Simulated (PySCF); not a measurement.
Species: CH3CuNPS (singlet state).
Structure used (PBE0-D3(BJ)/def2-SVP), in Å, numbered top down from 1:
```xyz
8
CH3CuNPS angstrom
Cu    -0.010    0.016   -0.178
P      0.006   -0.031    1.996
H      0.071    1.194    2.708
H      1.054   -0.715    2.662
H     -1.092   -0.613    2.679
N     -0.012    0.044   -1.993
C      0.033    0.022   -3.180
S      0.087   -0.002   -4.778
```

Computed at PBE0/pcSseg-1 (pcSseg-2 on Cu) (PySCF, non-relativistic), with Q(63Cu) = −0.22 b, Q(14N) = 0.02044 b, Q(33S) = −0.0678 b: Cu1, 63Cu (I = 3/2): χzz = 55.13 MHz, η = 0.001; N6, 14N (I = 1): χzz = -0.100 MHz, η = 0.059; S8, 33S (I = 3/2): χzz = -34.63 MHz, η = 0.000.

Question: Find the zero-field quadrupole resonance frequencies of 63Cu at Cu1.

Answer: From ν = (|χ|/2)√(1 + η²/3): ν = 27.57 MHz (copper bonded to N and P).

Question: Where would the pure quadrupole (NQR) lines of 14N at N6 fall for the rigid, isolated species?

Answer: From ν± = (3/4)|χ|(1 ± η/3) and ν0 = |χ|η/2: ν+ 0.077 MHz, ν− 0.074 MHz, ν0 0.003 MHz (nitrogen bonded to C and Cu).

Question: Where would the pure quadrupole (NQR) lines of 33S at S8 fall for the rigid, isolated species?

Answer: From ν = (|χ|/2)√(1 + η²/3): ν = 17.32 MHz (sulfur bonded to C).

In a crystal, neighbours and librations shift these lines. The small basis limits the accuracy of the gradients. Field gradients at transition-metal nuclei can change strongly with the functional.

The run behind these numbers computed NMR shieldings as well. The run took 30 s wall (grids of density and orbitals included) on one thread of an Arm Neoverse V1, no GPU (shared host), and the process peaked at 0.98 GiB of memory.
